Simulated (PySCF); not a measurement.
Someone meant to run HF/def2-SVP in PySCF on H₂N (SMILES [NH2]), doublet, geometry from GFN2-xTB.

The PySCF input:
```python
from pyscf import gto, scf

mol = gto.M(
    atom='''
N     0.00669643    0.12471327    0.03430287
H    -0.37978442   -0.10727735   -0.03708713
H     0.80527491   -0.48217148   -0.11577850
''',
    basis='def2-svp',
    spin=1,
    verbose=4,
)

mf = scf.UHF(mol)
mf.kernel()
```

The log (banner, timings and long lists left out):

```
PySCF version 2.14.0

[INPUT] verbose = 4
[INPUT] num. atoms = 3
[INPUT] num. electrons = 9
[INPUT] charge = 0
[INPUT] spin (= nelec alpha-beta = 2S) = 1
[INPUT] symmetry False subgroup None
[INPUT] Mole.unit = angstrom
[INPUT] Symbol           X                Y                Z      unit          X                Y                Z       unit  Magmom
[INPUT]  1 N      0.006696430000   0.124713270000   0.034302870000 AA    0.012654418712   0.235673924399   0.064823029587 Bohr   0.0
[INPUT]  2 H     -0.379784420000  -0.107277350000  -0.037087130000 AA   -0.717688540177  -0.202724810869  -0.070084518446 Bohr   0.0
[INPUT]  3 H      0.805274910000  -0.482171480000  -0.115778500000 AA    1.521749034884  -0.911172042276  -0.218789656113 Bohr   0.0

nuclear repulsion = 12.193895415556
number of shells = 12
number of NR pGTOs = 38
number of NR cGTOs = 24
basis = def2-svp
ecp = {}

******** <class 'pyscf.scf.uhf.UHF'> ********
method = UHF
initial guess = minao
damping factor = 0
level_shift factor = 0
DIIS = <class 'pyscf.scf.diis.CDIIS'>
diis_start_cycle = 1
diis_space = 8
diis_damp = 0
SCF conv_tol = 1e-09
SCF conv_tol_grad = None
SCF max_cycles = 50
direct_scf = True
direct_scf_tol = 1e-13
number electrons alpha = 5  beta = 4
Set gradient conv threshold to 3.16228e-05
init E= -54.9348851639885

cycle= 1 E= -54.280805324661  delta_E= 0.654  |g|= 0.213  |ddm|= 1.42
cycle= 2 E= -54.3030671751231  delta_E= -0.0223  |g|= 0.0586  |ddm|=  0.2
cycle= 3 E= -54.304777172293  delta_E= -0.00171  |g|= 0.0182  |ddm|= 0.0554
cycle= 4 E= -54.3050447299806  delta_E= -0.000268  |g|= 0.00566  |ddm|= 0.0233
cycle= 5 E= -54.3050840855626  delta_E= -3.94e-05  |g|= 0.00265  |ddm|= 0.00916
cycle= 6 E= -54.3050964880123  delta_E= -1.24e-05  |g|= 0.000824  |ddm|= 0.00633
cycle= 7 E= -54.3050978890823  delta_E= -1.4e-06  |g|= 0.000233  |ddm|= 0.00228
cycle= 8 E= -54.3050980013426  delta_E= -1.12e-07  |g|= 6.29e-05  |ddm|= 0.000762
cycle= 9 E= -54.3050980087517  delta_E= -7.41e-09  |g|= 1.4e-05  |ddm|= 0.000195
cycle= 10 E= -54.3050980090822  delta_E= -3.31e-10  |g|= 3.06e-06  |ddm|= 4.38e-05
Extra cycle  E= -54.3050980090936  delta_E= -1.14e-11  |g|= 1.53e-06  |ddm|= 5.42e-06
converged SCF energy = -54.3050980090936  <S^2> = 0.75575711  2S+1 = 2.0057489
```

**Question.** Find the mistake and give the fix.

**Answer.** Atom 2 was placed far too close to atom 1. The run ends without an error, but with the wrong result: -54.30510 Eh against -55.51659 Eh for the correct input (760.2 kcal/mol). Signs: nuclear repulsion 12.19 Eh in place of 7.62 Eh. Mend: move it back to a bonding distance.
```diff
-H    -0.37978442   -0.10727735   -0.03708713
+H    -0.85214990   -0.39082144   -0.12434158
```
